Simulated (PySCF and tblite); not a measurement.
Results of a calculation; reference values are marked as such.
3 regioisomers of C₅H₄ClNO:

```tsv
isomer	SMILES
A	[O-:1][n+:2]1[cH:3][cH:4][cH:5][cH:6][c:7]1[Cl:8]
B	[O-:1][n+:2]1[cH:3][cH:4][cH:5][c:6]([Cl:7])[cH:8]1
C	[O-:1][n+:2]1[cH:3][cH:4][c:5]([Cl:6])[cH:7][cH:8]1
```

Protocol: conformer search, at most 6 conformers an isomer, GFN2-xTB geometries, energies PBE0/pcSseg-1 (D3(BJ) added where defined), weights at 298.15 K with GFN2-xTB thermal terms. Programs: PySCF with density fitting and tblite.

Equilibrium rotational constants and dipole components of each isomer's leading conformer, in random order:

```json
{"set": "P", "A (MHz)": "3271", "B (MHz)": "1607", "C (MHz)": "1078", "abs μa": "3.51", "abs μb": "2.86", "abs μc (D)": "0.00"}
{"set": "Q", "A (MHz)": "3653", "B (MHz)": "1253", "C (MHz)": "933", "abs μa": "1.33", "abs μb": "3.16", "abs μc (D)": "0.00"}
{"set": "R", "A (MHz)": "5981", "B (MHz)": "1014", "C (MHz)": "867", "abs μa": "2.39", "abs μb": "0.00", "abs μc (D)": "0.00"}
```

Match sets and isomers.

P is A (Cs), Q is B (Cs), R is C (C2v).

The whole study took 3.3 min on 1 thread of Intel Xeon @ 2.50GHz, shared host (rough), peak memory 0.78 GiB, launched as `OMP_NUM_THREADS=1 python ens_run.py task.json out`.
